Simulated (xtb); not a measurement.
xtb input (GFN-FF):

```bash
xtb mol.xyz --gfnff --opt tight --chrg 1 --uhf 0
```
mol.xyz:
```
2

Sn    -0.00000000    -0.00000000    -0.57849087
Cl     0.00000000     0.00000000     1.70144373
```

Output:

```
           -------------------------------------------------
          |                Calculation Setup                |
           -------------------------------------------------

          ==================== Thresholds ====================
          CN  :   150.00000
          rep :   500.00000
          disp:  2500.00000
          HB1 :   250.00000
          HB2 :   450.00000

          Pauling EN used:
          Z :17  EN :  3.16
          Z :50  EN :  1.96
          electric field strengths (au): 0.000

           -------------------------------------------------
          |           Force Field Initialization            |
           -------------------------------------------------

          distances ...
          ----------------------------------------
          generating topology and atomic info file ...
          pair mat ...
          computing topology distances matrix with Floyd-Warshall algo ...
          making topology EEQ charges ...
          #fragments for EEQ constrain: 1
          ----------------------------------------
          generating topology and atomic info file ...
          pair mat ...
          computing topology distances matrix with Floyd-Warshall algo ...
          making topology EEQ charges ...
          #fragments for EEQ constrain: 1
          rings ...
          # BATM   0
          # H in HB   0
          doing iterative Hueckel for 1 subsystem(s) ...

  atom   neighbors  erfCN metchar sp-hybrid imet pi  qest     coordinates
    1  Sn      1    0.97   0.01         1    0    0   0.655   -0.000000   -0.000000   -1.093189
    2  Cl      1    0.97   0.00         0    0    0   0.345    0.000000    0.000000    3.215263

          #atoms :   2
          #bonds :   1
          #angl  :   0
          #tors  :   0
          #nmol  :   1
          #optfrag :   1
           -------------------------------------------------
          |                   G F N - F F                   |
          |          A general generic force-field          |
          |                  Version 1.0.3                  |
           -------------------------------------------------
          Number of HB bonds (bound hydrogen)     0
          Number of HB bonds (unbound hydrogen)   0
          Number of XB bonds                      0

 E+G (total)                   0 d,  0 h,  0 min,  0.000 sec
 distance/D3 list               ...        0 min,  0.000 sec (  1.956%)
 non bonded repulsion           ...        0 min,  0.000 sec ( 10.636%)
[...]

........................................................................
.............................. CYCLE    5 ..............................
........................................................................
     iter. time                 ...        0 min,  0.000 sec
 * total energy  :     1.3417856 Eh     change       -0.1945651E-05 Eh
   gradient norm :     0.0005604 Eh/α   predicted    -0.3095608E-05 (  59.10%)
   displ. norm   :     0.0034394 α      lambda       -0.1281503E-05
   maximum displ.:     0.0034394 α      in ANC's #1, #1, #1, ...

........................................................................
.............................. CYCLE    6 ..............................
........................................................................
     iter. time                 ...        0 min,  0.000 sec
 * total energy  :     1.3417846 Eh     change       -0.9775351E-06 Eh
   gradient norm :     0.0000068 Eh/α   predicted    -0.6424368E-06 ( -34.28%)
   displ. norm   :     0.0000422 α      lambda        0.3219223E-08
   maximum displ.:     0.0000422 α      in ANC's #1, #1, #1, ...

   *** GEOMETRY OPTIMIZATION CONVERGED AFTER 6 ITERATIONS ***

------------------------------------------------------------------------
 total energy gain   :        -0.0023742 Eh       -1.4898 kcal/mol
 total RMSD          :         0.1096367 a0        0.0580 Å
 total power (kW/mol):        -1.0389194 (step)-6420.1437 (real)
------------------------------------------------------------------------

 ANCopt (total)                0 d,  0 h,  0 min,  0.001 sec
 optimizer setup                ...        0 min,  0.000 sec ( 10.561%)
 model hessian                  ...        0 min,  0.000 sec (  3.268%)
 ANC generation                 ...        0 min,  0.000 sec (  8.414%)
 coordinate transformation      ...        0 min,  0.000 sec (  3.315%)
 single point calculation       ...        0 min,  0.000 sec ( 19.716%)
 optimization log               ...        0 min,  0.000 sec ( 14.229%)
 hessian update                 ...        0 min,  0.000 sec (  2.123%)
 rational function              ...        0 min,  0.000 sec ( 12.247%)

================
 final structure:
================
2
 xtb: 6.7.1
Sn           0.00000000000000        0.00000000000000       -0.63650809726860
Cl           0.00000000000000        0.00000000000000        1.75946095726860
Note: The following floating-point exceptions are signalling: IEEE_DIVIDE_BY_ZERO IEEE_UNDERFLOW_FLAG IEEE_DENORMAL
normal termination of xtb

 Bond Distances (Angstroems)
 ---------------------------
Sn1-Cl2=2.3960       Cl2-Sn1=2.3960
 Sn Cl Rav=2.3960 sigma=0.0000  Rmin=2.3960  Rmax=2.3960     1

 selected bond angles (degree)
 --------------------

 selected dihedral angles (degree)
 ---------------------------------

           -------------------------------------------------
          |                Final Singlepoint                |
           -------------------------------------------------
         :::::::::::::::::::::::::::::::::::::::::::::::::::::
         ::                     SUMMARY                     ::
         :::::::::::::::::::::::::::::::::::::::::::::::::::::
         :: total energy               1.341784586904 Eh    ::
         :: gradient norm              0.000006787004 Eh/a0 ::
         ::.................................................::
         :: bond energy               -0.040404459886 Eh    ::
         :: angle energy               0.000000000000 Eh    ::
         :: torsion energy             0.000000000000 Eh    ::
         :: repulsion energy           0.007058425513 Eh    ::
         :: electrostat energy         1.375729442872 Eh    ::
         :: dispersion energy         -0.000598821594 Eh    ::
         :: HB energy                  0.000000000000 Eh    ::
         :: XB energy                  0.000000000000 Eh    ::
         :: bonded atm energy          0.000000000000 Eh    ::
         :: external energy            0.000000000000 Eh    ::
         :: add. restraining           0.000000000000 Eh    ::
         :: total charge               1.000000000000 e     ::
         :::::::::::::::::::::::::::::::::::::::::::::::::::::

           -------------------------------------------------
          |                Property Printout                |
           -------------------------------------------------

molecular dipole:
                 x           y           z       tot (Debye)
 q only:        0.000       0.000       0.356       0.905
           -------------------------------------------------
          |                Geometry Summary                 |
           -------------------------------------------------

      molecular mass/u    :      154.1630502
   center of mass at/Å    :        0.0000000       0.0000000      -0.0855062
  moments of inertia/u·Å² :        0.0000000E+00   0.1567192E+03   0.1567192E+03
rotational constants/cm⁻¹ :             Infinity   0.1075659E+00   0.1075659E+00

optimized geometry written to: xtbopt.xyz

           -------------------------------------------------
          | TOTAL ENERGY                1.341784586904 Eh   |
          | GRADIENT NORM               0.000006787004 Eh/α |
           -------------------------------------------------
########################################################################
[WARNING] Runtime exception occurred
-1- gfnff_setup: Could not read topology file.
########################################################################

------------------------------------------------------------------------
------------------------------------------------------------------------
 total:
 SCF:
 ANC optimizer:
```
